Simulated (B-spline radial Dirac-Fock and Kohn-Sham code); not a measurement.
Diagram lines of Cf²⁷⁺

System: californium as Cf²⁷⁺, configuration [Xe] 4f14 5d3.

The computed values come from a radial B-spline solver: ΔSCF Dirac-Fock with Breit, self-energy and vacuum polarisation, finite nucleus, configuration average. A line energy is the difference of two single-hole energies; the list is a selection of electric-dipole transitions between resolved j subshells. Correlation and solid-state effects are left out.

| line | energy (eV) | wavelength (Å) |
| --- | --- | --- |
| K-O3 | 134787.7 | 0.091985 |
| K-O2 | 134688.5 | 0.092053 |
| K-N3 | 133675.7 | 0.092750 |
| K-N2 | 133338.0 | 0.092985 |
| K-M3 | 129821.6 | 0.095504 |
| K-M2 | 128590.8 | 0.096418 |
| K-L3 | 115030.5 | 0.10778 |
| K-L2 | 109827.8 | 0.11289 |
| L1-O3 | 25871.2 | 0.47924 |
| L1-O2 | 25771.9 | 0.48108 |
| L2-O1 | 24774.2 | 0.50046 |
| L1-N3 | 24759.1 | 0.50076 |
